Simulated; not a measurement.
Reactions of `BCB[SiH2]F`.

Computed with an electronic-structure code on PBE0-D4/def2-TZVP structures; ΔE is electronic, products minus reactants. CBS: MP2 limit from def2 TZ/QZ plus the TZ coupled-cluster correction, frozen cores. This one scheme is used for every species. DFT in def2-TZVPP. For Se outer-core shells are correlated without core-valence functions, which leaves a few kJ/mol of doubt a bond. Scalar relativity is left out up to krypton. Each species was taken in one conformer, which may not be the lowest.

| reaction | CCSD(T)/CBS(def2) (kJ/mol) |
| --- | --- |
| `BCB[SiH2]F` + H₂O → `BCBO` + `F[SiH3]` | -160 |
| `BCB[SiH2]F` → `BCBF` + `[SiH2]` | 195 |
| `BCB[SiH2]F` + `B[SeH]` → `B[Se][SiH2]F` + `BCB` | -80 |
| `BCB[SiH2]F` + NH₃ → `BCBN` + `F[SiH3]` | ? |
| `BCB[SiH2]F` → `BCB` + `F[SiH]` | 183 |

Task: Fill in the missing values. (An estimate is asked.)

Result: Computed: `BCB[SiH2]F` + NH₃ → `BCBN` + `F[SiH3]`: -158.9 kJ/mol.

Largest T1 diagnostic: 0.015, for `F[SiH]`.

Wall-clock times of runs on species here: PBE0-D4/def2-TZVP vibrational analysis (11 runs), 0.8 s to 2.4 min each. They ran on 2 to 4 threads of various AMD EPYC and Arm Neoverse processors (where recorded). Some shared hosts; development build.
